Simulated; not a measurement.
All-electron atom: Os in [Xe] 4f14 5d6 7s2 (not the ground configuration). Method: non-relativistic Kohn-Sham, exchange-only PBE, spin-unpolarised, spherical densities, point nucleus; relativity is left out, which matters for an element this heavy; computed with a radial shooting solver on a logarithmic mesh with Libxc functionals.

Unscreened Slater integrals over Kohn-Sham orbitals (hartree). Empty in this configuration: 6s.

| integral | value |
|---|---|
| F0(7s,7s) | 0.11832 |
| F0(7s,5d) | 0.15374 |
| G2(7s,5d) | 0.0066453 |
| F0(7s,5p) | 0.15594 |
| G1(7s,5p) | 0.0030615 |
| F0(7s,4f) | 0.15889 |
| G3(7s,4f) | 0.0013180 |
| F0(7s,6s) | 0.14716 |
| G0(7s,6s) | 0.0073965 |
| F0(5d,5d) | 0.53613 |
| F2(5d,5d) | 0.27557 |
| F4(5d,5d) | 0.18119 |
| F0(5d,5p) | 0.61389 |
| F2(5d,5p) | 0.30319 |
| G1(5d,5p) | 0.36868 |
| G3(5d,5p) | 0.22706 |
| F0(5d,4f) | 0.70075 |
| F2(5d,4f) | 0.15446 |
| F4(5d,4f) | 0.070685 |
| G1(5d,4f) | 0.050650 |
| G3(5d,4f) | 0.047042 |
| G5(5d,4f) | 0.037429 |
| F0(5d,6s) | 0.35997 |
| G2(5d,6s) | 0.074035 |
| F0(5p,5p) | 0.74110 |
| F2(5p,5p) | 0.39968 |
| F0(5p,4f) | 0.91955 |
| F2(5p,4f) | 0.27225 |
| G2(5p,4f) | 0.10117 |
| G4(5p,4f) | 0.085644 |
| F0(5p,6s) | 0.37704 |
| G1(5p,6s) | 0.024905 |
| F0(4f,4f) | 1.6940 |
| F2(4f,4f) | 0.83423 |
| F4(4f,4f) | 0.52964 |
| F6(4f,4f) | 0.38287 |
| F0(4f,6s) | 0.39867 |
| G3(4f,6s) | 0.0098091 |
| F0(6s,6s) | 0.30246 |

Derived for the open shells (J is the average intra-shell exchange parameter used in DFT+U). 5d: Racah B = F2/49 - 5 F4/441 = 0.003570 hartree, C = 35 F4/441 = 0.01438 hartree, C/B = 4.03, F4/F2 = 0.657, J = (F2 + F4)/14 = 0.03263 hartree.

Time and hardware: the run behind this took 0.2 s on one thread (processor not recorded).
